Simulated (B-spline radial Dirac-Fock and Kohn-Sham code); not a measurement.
Level of theory: relativistic Hartree-Fock (Dirac-Fock) wave functions, averaged over the configuration; an atomic code on a B-spline grid.

**Question.** This computed X-ray form factor belongs to an atom or ion in its tabulated ground configuration. Which?

```
sin θ/λ (Å⁻¹)      f₀
         0.09  33.958
         0.18  33.834
         0.26  33.656
         0.38  33.272
         0.56  32.456
         0.98  29.663
         1.18  28.050
         1.71  23.567
         2.06  20.807
```

**Answer.** Sg⁷²⁺, with 34 electrons in [Ar] 3d10 4s2 4p4. f₀ tends to the number of electrons as s goes to zero, which the first rows give only roughly, and the rate of fall reflects the nuclear charge, 106.

**Question.** This computed X-ray form factor belongs to an atom or ion in its tabulated ground configuration. Which?

```
sin θ/λ (Å⁻¹)      f₀
         0.05  54.303
         0.15  49.559
          0.3  40.156
         0.35  37.489
          0.4  35.133
          0.5  31.138
          0.6  27.781
          1.4  14.632
            2   9.864
```

**Answer.** Ce³⁺, with 55 electrons in [Xe] 4f1. f₀ tends to the number of electrons as s goes to zero, which the first rows give only roughly, and the rate of fall reflects the nuclear charge, 58.

**Question.** This computed X-ray form factor belongs to an atom or ion in its tabulated ground configuration. Which?

| sin θ/λ (Å⁻¹) | f₀ |
| --- | --- |
| 0.05 | 51.503 |
| 0.1 | 50.088 |
| 0.15 | 47.964 |
| 0.25 | 42.674 |
| 0.7 | 24.893 |
| 0.8 | 22.489 |
| 1.6 | 12.951 |
| 3 | 5.682 |
| 3.5 | 4.903 |

**Answer.** Ce⁶⁺, with 52 electrons in [Kr] 4d10 5s2 5p4. f₀ tends to the number of electrons as s goes to zero, which the first rows give only roughly, and the rate of fall reflects the nuclear charge, 58.
